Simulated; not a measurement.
All-electron atom: the berkelium ion Bk8+ in [Hg] 5f6 6p3 (the NIST ground configuration). Calculated with a radial shooting solver on a logarithmic mesh with Libxc functionals: Dirac Kohn-Sham, relativistic LDA (MacDonald-Vosko exchange, VWN5 correlation), spin-unpolarised, spherical densities, finite nucleus; open shells fill j = l - 1/2 first; Fermi nuclear charge, rms radius 5.82 fm (estimated from 0.836 A^(1/3) + 0.57 fm).

Radial electron density D(r) = 4 pi r^2 rho(r):

```
   r/bohr * D(r) (the largest magnitude, 190, reaches the edge; | marks zero)
 0.001417 |            *
  0.00165 |               *
 0.001905 |                 *
   0.0022 |                    *
 0.002541 |                        *
 0.002935 |                           *
 0.003389 |                              *
 0.003914 |                                  *
 0.004521 |                                     *
 0.005221 |                                        *
 0.006029 |                                          *
 0.006963 |                                           *
 0.008042 |                                            *
 0.009287 |                                           *
  0.01073 |                                          *
  0.01239 |                                        *
  0.01431 |                                       *
  0.01665 |                                      *
  0.01923 |                                       *
  0.02221 |                                         *
  0.02565 |                                             *
  0.02963 |                                                 *
  0.03421 |                                                     *
  0.03951 |                                                      *
  0.04563 |                                                    *
   0.0527 |                                                 *
  0.06086 |                                             *
  0.07029 |                                            *
  0.08118 |                                              *
  0.09375 |                                                  *
   0.1083 |                                                     *
    0.125 |                                                   *
   0.1444 |                                            *
   0.1681 |                                    *
   0.1942 |                                  *
   0.2242 |                                    *
    0.259 |                                       *
   0.2991 |                                     *
   0.3454 |                              *
   0.3989 |                     *
   0.4606 |               *
    0.532 |             *
   0.6144 |            *
   0.7096 |           *
   0.8195 |         *
   0.9464 |      *
    1.093 |    *
    1.262 |   *
    1.458 | *
    1.697 |*
     1.96 |*
    2.263 *
    2.614 *
    3.019 *
    3.486 *
    4.026 *
```

D(r) has 4 maxima, at r = 0.00804, 0.0392, 0.110, 0.267 bohr, and minima at 0.0168, 0.0686, 0.193 bohr, inside which lie 2.10, 10.81, 30.23 electrons.

Time and hardware: the calculation behind this needed 0.17 s of wall time on one thread (processor not recorded).
